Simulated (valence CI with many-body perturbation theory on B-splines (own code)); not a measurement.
**At13+ in brief**

Computed by configuration interaction combined with many-body perturbation theory (CI+MBPT): four valence electrons over a frozen Dirac-Fock core [Xe] 4f14, radial functions for each j: 7 s, 7 p, 8 d, 6 f, 4 g, 1 h, with the one-electron correlation potential Σ1 (screened to all orders), the two-electron term Σ2, the three-electron term Σ3, Breit, model QED; selected single and double excitations, second order for the rest, scaled by the run's own slope (own B-spline code, finite nucleus).

No measured levels were compared; by estimate terms of the open shell hold to 2 to 4 % of their energy, and close levels can change places. Only levels of the ground parity were solved; by the run's estimate the other parity begins above the list, which can be wrong where configurations are misplaced.

Levels are named by their leading jj configuration (3d3/2^4 stands for four electrons in 3d with j = 3/2), which in mixed levels can hold well under half, so a name can repeat and another be missing.

Rates and lifetimes use the calculated energies. Strong lines usually hold to 10 to 20 %, long lifetimes can be off by a factor of two.

**Question.** What is the ground level?

**Answer.** (5d3/2^4) J=0, composition 53 % 5d4 3P + 38 % 5d4 5D + 9 % 5d4 1S.

**Question.** How well does LS coupling describe the low levels?

**Answer.** Among the lowest 20 levels the leading LS term, summed over configurations, holds 50 % on average. For single configurations the figures are 50 % in LS and 85 % in jj coupling. Terms mix most in the J = 4 level at 46732 cm⁻¹, where the leading one holds 30 %.

**Question.** What is the ionisation energy?

**Answer.** 264.68 eV; NIST lists 263 ± 3 eV (theoretical).

Cost: the calculation behind this took 92 s of wall time on one thread of Arm Neoverse V1. The host was shared with other jobs.
